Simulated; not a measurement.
Calculated with an electronic-structure code (gas phase, PBE0-D4/def2-TZVP geometries, no zero-point term in ΔE). CCSD(T)/CBS adds triple-zeta CCSD(T) − MP2 to the extrapolated MP2 energy (def2 sets, frozen cores). DFT in def2-TZVPP. Each species was taken in one conformer, which may not be the lowest.

Reaction (isomerisation): `BC(C)N=C=C` → `BCC=C=NC`

```csv
level,ΔE (kJ/mol)
B2PLYP,2.0
PBE,-1.4
HF/def2-QZVPP,0.3
MP2/def2-QZVPP,5.5
```

**Question.** What does CCSD(T)/CBS give? (An estimate is asked.)

**Answer.** Computed: +4.0 kJ/mol. The listed levels differ from it by -2.0, -5.4, -3.7, 1.5 kJ/mol.

Largest T1 diagnostic among the species: 0.013.

The D4 term adds +3.2 kJ/mol with B3LYP and +1.7 kJ/mol with PBE0; it sums over pairs of atoms, weighted by their polarisabilities, and B3LYP, whose exchange is more repulsive, gets the larger term. In def2-TZVPP, CCSD(T) changes the Hartree–Fock value by +3.6 kJ/mol (the triples alone add +0.6 kJ/mol) and MP2 changes it by +5.2 kJ/mol.

B3LYP here is the variant with VWN-RPA as its local correlation; programs differ in this.

CCSD(T)/CBS has its own doubt, a few kJ/mol and more with outer-core shells, so smaller differences from it don't rank the levels.

Wall-clock times of runs on species here (14 atoms): PBE0-D4/def2-TZVPP single point (2 runs), 3.1 to 3.3 s each; MP2/def2-QZVPP single point (2 runs), 29 to 32 s each; PBE0-D4/def2-TZVP relaxation (2 runs), 64 to 70 s each; CCSD(T)/def2-TZVPP single point (2 runs), 14 to 15 min each. They ran on 4 threads of Arm Neoverse V2. The hosts were shared, and the program was a development build.
